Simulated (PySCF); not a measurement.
This PySCF input asks for the NMR shieldings of SMILES [SiH3]O[SiH2][GeH2][SiH2]O[SiH3], GeH$_{12}$O$_{2}$Si$_{4}$; the geometry comes from GFN2-xTB.

```python
import basis_set_exchange as bse
import numpy as np
from pyscf import gto, dft
from pyscf.prop import nmr

atoms = """
Si   -2.279846    1.181085   -0.748902
O    -2.245728    0.013876    0.369745
Si   -1.607167   -1.196076    1.244007
Ge    0.365888   -1.961882    0.235371
Si    1.654144   -0.735709   -1.290447
O     1.887730    0.761598   -0.702452
Si    1.940729    1.762412    0.566790
H    -1.013592    1.907944   -0.716948
H    -3.417420    2.005030   -0.352229
H    -2.485172    0.547274   -2.055019
H    -1.370854   -0.619748    2.572695
H    -2.681964   -2.187485    1.318218
H     0.112853   -3.320581   -0.399924
H     1.268906   -2.441695    1.362195
H     3.000143   -1.278231   -1.513953
H     0.988321   -0.504634   -2.574613
H     1.253908    1.122926    1.695624
H     3.357818    1.975632    0.855202
H     1.261497    2.977516    0.127179
"""
names = dict.fromkeys(["Si", "O", "Ge", "H"], "pcSseg-1")
basis = {el: gto.basis.parse(bse.get_basis(n, elements=[el], fmt="nwchem")) for el, n in names.items()}
mol = gto.M(atom=atoms, basis=basis, charge=0, verbose=0)
mf = dft.RKS(mol, xc="PBE0")
mf.grids.level = 2
mf.grids.alignment = dft.numint.BLKSIZE   # the property module wants whole blocks of grid points
mf.conv_tol = 1e-9
mf.kernel()

calc = nmr.RKS(mf)   # GIAO
C = mf.mo_coeff
Co = C[:, mf.mo_occ > 0]
resp = mf.gen_response(singlet=True, hermi=2)
def vind(x):   # induced exchange potential for any number of trial vectors
    d = np.einsum("pi,xij,qj->xpq", C, 2 * x.reshape(-1, C.shape[1], Co.shape[1]), Co, optimize=True)
    return np.einsum("xpq,pi,qj->xij", resp(d - d.transpose(0, 2, 1)), C, Co, optimize=True).ravel()
mo1, _ = nmr.rhf.solve_mo1(calc, with_cphf=vind)
sigma = calc.kernel(mo1)
for i, s in enumerate(sigma):   # ppm
    print("%2d %-2s %9.2f" % (i, mol.atom_pure_symbol(i), np.trace(s) / 3))
```

Problem. What does it print?

Solution. 
```
 0 Si    390.69
 1 O     339.35
 2 Si    368.84
 3 Ge   1771.33
 4 Si    366.48
 5 O     332.43
 6 Si    389.78
 7 H      26.53
 8 H      26.60
 9 H      26.54
10 H      25.89
11 H      25.86
12 H      28.79
13 H      28.61
14 H      25.75
15 H      25.87
16 H      26.62
17 H      26.55
18 H      26.59
```

These numbers come from an equivalent density-fitted implementation of the same equations, which agrees with the script to about 0.01 ppm for H and up to a few tenths of a ppm for heavy atoms, so last digits may differ.

Relativistic effects, spin–orbit coupling among them, are left out; they matter for Ge and for the light atoms bonded to it.

Size and cost of the density-fitted run: 231 basis functions, 100 s wall time on 1 thread of an Arm Neoverse N1, shared host; peak memory 1 GiB.
